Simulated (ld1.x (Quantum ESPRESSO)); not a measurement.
## Pseudopotential generation for Re: ultrasoft, PBEsol, scalar-relativistic.

ld1.x (Quantum ESPRESSO) 7.5 was run on this input:

```
&input
   title='Re', zed=75., rel=1, dft='PBESOL', iswitch=3,
   config='[Xe] 4f14 5d5 6s1.5 6p0',
   nld=4, rlderiv=4.35, eminld=-5.0, emaxld=5.0, deld=0.02
 /
 &inputp
   pseudotype=3, tm=.true., lloc=-1, rcloc=3.45,
   nlcc=.true., rcore=1.00,
   which_augfun='PSQ', rmatch_augfun_nc=.true.,
   file_pseudopw='Re.UPF', file_wfcaegen='ae.wfc', file_wfcncgen='nc.wfc', file_beta='beta', file_chi='chi', file_wfcusgen='us.wfc'
 /
8
6S  1  0   1.50   0.00  1.75  2.05  0.0
6S  1  0   0.00   4.50  1.75  2.05  0.0
6P  2  1   0.00   0.00  3.35  4.00  0.0
6P  2  1   0.00   0.50  3.35  4.00  0.0
5D  3  2   5.00   0.00  1.95  2.30  0.0
5D  3  2   0.00   1.40  1.95  2.30  0.0
4F  4  3  14.00   0.00  0.80  1.00  0.0
4F  4  3   0.00  -2.35  0.80  1.00  0.0
 &test
   configts(1)='4f14 5d5 6s1.5 6p0'
 /
```

Command:

```bash
ld1.x < Re.in > Re.out
```

Resulting log (shortened: banner, matrices, multipoles, cross overlaps and the repeated all-electron block are left out):

```
[... start of the log left out ...]
     s(4D/4D) =  1.000000  <r> =   0.5001  <r2> =    0.2897  r(max) =   0.4415
     s(4F/4F) =  1.000000  <r> =   0.5806  <r2> =    0.4195  r(max) =   0.4148
     s(5D/5D) =  1.000000  <r> =   1.8890  <r2> =    4.2899  r(max) =   1.4120
     s(6S/6S) =  1.000000  <r> =   2.9455  <r2> =    9.8426  r(max) =   2.5093
     s(6P/6P) =  1.000000  <r> =   4.1097  <r2> =   19.4316  r(max) =   3.3872

     ------------------------ End of All-electron run ------------------------

     --------------------- Generating US pseudopotential ---------------------

      Generating local potential from pseudized AE potential:
      Matching radius rcloc =   3.4500

      Local pseudo, rcloc= 3.430 Estimated cut-off energy=     2.04 Ry

      Computing core charge for nlcc:

       r > 1.01 : true rho core
       r < 1.01 : rho core = a sin(br)/r    a=  13.98  b=   2.26

      Integrated core pseudo-charge :  11.38
      Wfc-us  6S rcutus= 2.029  Estimated cut-off energy=    28.83 Ry
      Wfc-us  6S rcutus= 2.029  Estimated cut-off energy=    16.70 Ry
      Wfc-us  6P rcutus= 3.985  Estimated cut-off energy=     4.87 Ry
      Wfc-us  6P rcutus= 3.985  Estimated cut-off energy=     7.99 Ry
      Wfc-us  5D rcutus= 2.299  Estimated cut-off energy=    22.01 Ry
      Wfc-us  5D rcutus= 2.299  Estimated cut-off energy=    39.18 Ry
      Wfc-us  4F rcutus= 1.008  Estimated cut-off energy=   158.71 Ry
      Wfc-us  4F rcutus= 1.008  Estimated cut-off energy=   180.41 Ry

 %%%%%%%%%%%%%%%%%%%%%%%%%%%%%%%%%%%%%%%%%%%%%%%%%%%%%%%%%%%%%%%%%%%%%%%%%%%%%%
     Error in routine compute_chi (1):
     phi_in too large before r_c
 %%%%%%%%%%%%%%%%%%%%%%%%%%%%%%%%%%%%%%%%%%%%%%%%%%%%%%%%%%%%%%%%%%%%%%%%%%%%%%

     stopping ...
```

The run stopped because the pseudo-wave handed to the routine for χ is out of range inside the radius.

The run took about 0.16 s on one core of a shared server CPU.
